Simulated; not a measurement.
System: C₃H₃O, charge 0, doublet. C3H3O (SMILES [CH2]C=C=O, doublet; the allyl-like radical with a near-linear C=C=O group, not bent acryloyl).
B3LYP-D3(BJ)/def2-TZVP minimum from the program:
```xyz
7

C      1.6477     0.5480     0.0825
C      0.3539     0.4933    -0.4647
C     -0.6633    -0.2427    -0.0048
O     -1.5546    -0.8780     0.3858
H      2.3898     1.1806    -0.3759
H      1.9195    -0.0285     0.9527
H      0.0977     1.0803    -1.3409
```
Charge 0, spin multiplicity 2.

Quantity: atomisation energy (electronic, to ground-state atoms), in kcal/mol. Radicals and triplets start from unrestricted determinants; spin-orbit coupling is neglected. CBS(X,Y): correlation extrapolated as X^-3, Hartree-Fock from the larger set. A bracket is a step between two methods taken in the basis named. The functionals are non-relativistic, so their misses hold any scalar relativity. Double hybrids freeze cores in their MP2 part. '+ core + X2C': CCSD(T) terms for core correlation (cc-pwCVTZ) and scalar relativity (cc-pVTZ-DK). For partners of very few electrons the exact lower level stands in for a higher one. The UHF reference of C3H3O ([CH2]C=C=O, doublet) is spin-contaminated (<S^2> up to 0.11 over the pure value in the sets run).

CCSD(T)/CBS(cc-pVTZ,cc-pVQZ) + [CCSDT(Q) - CCSD(T)]/cc-pVDZ + core + X2C gives 730.1 kcal/mol.

Q: How far off this value is PBE/def2-TZVPD, in which direction, and how far these levels: B3LYP/def2-TZVPD, wB97M-V/def2-TZVPD, B2PLYP/def2-TZVPD, CCSD(T)/CBS(cc-pVTZ,cc-pVQZ) + core + X2C?

A: PBE gives 763.9 kcal/mol, 33.8 kcal/mol above it. Differences of the others: B3LYP/def2-TZVPD 0.8; wB97M-V/def2-TZVPD 2.1; B2PLYP/def2-TZVPD -4.5; CCSD(T)/CBS(cc-pVTZ,cc-pVQZ) + core + X2C -1.3 kcal/mol.
